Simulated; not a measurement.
Reactions of CH$_{9}$NSSi$_{2}$ (`CS[SiH](N)[SiH3]`).

Calculated with an electronic-structure code (gas phase, PBE0-D4/def2-TZVP geometries, no zero-point term in ΔE). CCSD(T)/CBS adds triple-zeta CCSD(T) − MP2 to the extrapolated MP2 energy (def2 sets, frozen cores). This one scheme is used for every species. Functionals use def2-TZVPP. Each species was taken in one conformer, which may not be the lowest.

```
                                                               reaction  CCSD(T)/CBS(def2) (kJ/mol)
          `CS[SiH](N)[SiH3]` + `OB(O)S` → `COB(O)S` + `N[SiH]([SiH3])S`                          37
       `CS[SiH](N)[SiH3]` + `O[SiH3]` → `N[SiH]([SiH3])O[SiH3]` + CH₃SH                         -53
`CS[SiH](N)[SiH3]` + `C=NB[SiH3]` → `C=NB(C)[SiH3]` + `N[SiH]([SiH3])S`                           ?
                `CS[SiH](N)[SiH3]` + CH₃OH → `CO[SiH](N)[SiH3]` + CH₃SH                         -35
```

Problem. Fill in the missing values. (Estimate.)

Solution. The program gave: `CS[SiH](N)[SiH3]` + `C=NB[SiH3]` → `C=NB(C)[SiH3]` + `N[SiH]([SiH3])S`: -49.0 kJ/mol.

Largest T1 diagnostic: 0.017, for `C=NB[SiH3]`.

Wall times of runs on species here: PBE0-D4/def2-TZVP vibrational analysis (6 runs), 7.5 s to 3.7 min each. They ran on 2 to 4 threads of various Intel Xeon processors (where recorded). Some shared hosts; development build.
